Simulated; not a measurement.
The numbers below are computed, except where a source is named.
Fm, configuration [Rn] 5f12 7s1 7p1 (not the ground configuration). Code: a radial shooting solver on a logarithmic mesh with Libxc functionals. Model: Dirac Kohn-Sham, LDA (Slater exchange, Perdew-Wang correlation), spin-unpolarised, spherical densities, point nucleus; open shells are shared between the two j in proportion to 2j + 1.

Unscreened Slater integrals over Kohn-Sham orbitals (eV). Large and small components are both included.

integral           value
F0(7p3/2,7p3/2)   4.0355
F2(7p3/2,7p3/2)   2.1507
F0(7p3/2,7p1/2)   4.4032
G2(7p3/2,7p1/2)   2.1616
F0(7p3/2,7s1/2)   4.8073
G1(7p3/2,7s1/2)   2.0877
F0(7p3/2,5f7/2)   5.2993
F2(7p3/2,5f7/2)  0.59013
G2(7p3/2,5f7/2)  0.14722
G4(7p3/2,5f7/2)  0.12761
F0(7p1/2,7p1/2)   4.9411
F0(7p1/2,7s1/2)   5.5983
G1(7p1/2,7s1/2)   3.4036
F0(7p1/2,5f7/2)   6.4539
G4(7p1/2,5f7/2)  0.20306
F0(7s1/2,7s1/2)   6.6997
F0(7s1/2,5f7/2)   8.5548
G3(7s1/2,5f7/2)  0.47083
F0(5f7/2,5f7/2)   21.843
F2(5f7/2,5f7/2)   10.602
F4(5f7/2,5f7/2)   6.8625
F6(5f7/2,5f7/2)   5.0202

The calculation behind this took 0.19 s of wall time on one thread (processor not recorded).
